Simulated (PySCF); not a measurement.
Screening by computed properties: pick the candidate that meets the target.

Each SMILES stands for a single optimised conformer of the isolated species, non-relativistic unless stated. Electronic properties by PySCF.

The conformers computed, where there is a choice (atom-mapped SMILES and torsion angles):
- `[CH3:1][O:2][SiH2:3][O:4][SiH2:5][CH3:6]`: C1–O2–Si3–O4 179°, O2–Si3–O4–Si5 3°, Si3–O4–Si5–C6 54°
- `[CH3:1][SiH2:2][O:3][CH2:4][O:5][SiH3:6]`: C1–Si2–O3–C4 62°, Si2–O3–C4–O5 -68°, O3–C4–O5–Si6 -63°
- `[CH3:1][O:2][CH2:3][Si@H:4]([OH:5])[SiH3:6]`: C1–O2–C3–Si4 179°, O2–C3–Si4–O5 53°, H–O5–Si4–C3 -34°
- `[N:1]#[C:2][CH2:3][SiH2:4][SiH2:5][NH2:6]`: C2–C3–Si4–Si5 -56°, C3–Si4–Si5–N6 3°, H–N6–Si5–Si4 49°, H–N6–Si5–Si4 -172°
- `[CH3:1][CH2:2][Si@@H:3]([OH:4])[O:5][SiH3:6]`: C1–C2–Si3–O4 64°, C2–Si3–O5–Si6 58°, H–O4–Si3–C2 162°

(1) Wanted: lowest triplet excitation (Tamm–Dancoff) between 5.6 eV and 7.1 eV (TDA CAM-B3LYP/def2-SVPD) and lowest singlet excitation below 7 eV (TDDFT CAM-B3LYP/def2-SVPD), at GFN2-xTB geometries. Which candidate meets both?
A. `C[SiH2]OCO[SiH3]`
B. `N#CC[SiH2][SiH2]N`
C. `COC[Si@H](O)[SiH3]`
D. `CO[SiH2]O[SiH2]C`
E. `CN1[SiH2]N[SiH2]1`

(2) Wanted: smallest rotational constant between 1.05 GHz and 1.6 GHz (GFN2-xTB) and dipole moment below 1 D (CAM-B3LYP/def2-SVPD), at GFN2-xTB geometries. Which candidate meets both?
A. `COC[Si@H](O)[SiH3]`
B. `CO[SiH2]O[SiH2]C`
C. `CN1[SiH2]N[SiH2]1`
D. `C[SiH2]OCO[SiH3]`

(3) Wanted: static isotropic polarisability between 77 au and 85 au (CAM-B3LYP/def2-SVPD) and electronic spatial extent ⟨r²⟩ about the centre of nuclear charge above 600 bohr² (CAM-B3LYP/def2-SVPD), at GFN2-xTB geometries. Which candidate meets both?
A. `C[C@@H]1S[C@H]1F`
B. `CO[SiH2]O[SiH2]C`
C. `CN1[SiH2]N[SiH2]1`
D. `COC[Si@H](O)[SiH3]`

(4) Wanted: HOMO energy between -8.7 eV and -8 eV (CAM-B3LYP/def2-SVPD) and HOMO–LUMO gap below 10 eV (CAM-B3LYP/def2-SVPD), at GFN2-xTB geometries. Which candidate meets both?
A. `C[SiH2]OCO[SiH3]`
B. `CC[Si@@H](O)O[SiH3]`
C. `CO[SiH2]O[SiH2]C`
D. `CN1[SiH2]N[SiH2]1`
E. `COC[Si@H](O)[SiH3]`
F. `F[C@H]1[C@@H](S1)C`
G. `N#CC[SiH2][SiH2]N`

Results:

(1) C. Computed values:
```
           species  lowest triplet excitation (Tamm–Dancoff)  lowest singlet excitation
 CN1[SiH2]N[SiH2]1                                   4.70 eV                    4.89 eV
 N#CC[SiH2][SiH2]N                                   5.45 eV                    5.80 eV
COC[Si@H](O)[SiH3]                                   5.80 eV                    6.44 eV
  CO[SiH2]O[SiH2]C                                   7.06 eV                    7.37 eV
  C[SiH2]OCO[SiH3]                                   7.17 eV                    7.52 eV
```

(2) D. Computed values:
```
           species  smallest rotational constant  dipole moment
  CO[SiH2]O[SiH2]C                     1.011 GHz         1.58 D
COC[Si@H](O)[SiH3]                     1.083 GHz         2.49 D
  C[SiH2]OCO[SiH3]                     1.154 GHz         0.44 D
 CN1[SiH2]N[SiH2]1                     2.023 GHz         0.20 D
```

(3) B. Computed values:
| species | static isotropic polarisability | electronic spatial extent ⟨r²⟩ about the centre of nuclear charge |
| --- | --- | --- |
| C[C@@H]1S[C@H]1F | 56.1 au | 518 bohr² |
| CN1[SiH2]N[SiH2]1 | 74.1 au | 659 bohr² |
| CO[SiH2]O[SiH2]C | 80.9 au | 1222 bohr² |
| COC[Si@H](O)[SiH3] | 89.6 au | 1185 bohr² |

(4) F. Computed values:
```csv
species,HOMO energy,HOMO–LUMO gap
C[SiH2]OCO[SiH3],-9.76 eV,10.80 eV
CO[SiH2]O[SiH2]C,-9.47 eV,10.59 eV
CC[Si@@H](O)O[SiH3],-9.35 eV,10.19 eV
COC[Si@H](O)[SiH3],-9.08 eV,9.83 eV
N#CC[SiH2][SiH2]N,-8.96 eV,9.11 eV
F[C@H]1[C@@H](S1)C,-8.41 eV,9.22 eV
CN1[SiH2]N[SiH2]1,-7.82 eV,8.23 eV
```

Timing: 7 timed runs behind this (TDDFT CAM-B3LYP/def2-SVPD; inputs of 10 to 16 atoms) took 15 to 75 s of wall time each (median 49 s), on one thread of various Arm Neoverse and Intel Xeon processors (where recorded). Some hosts were shared with other jobs.
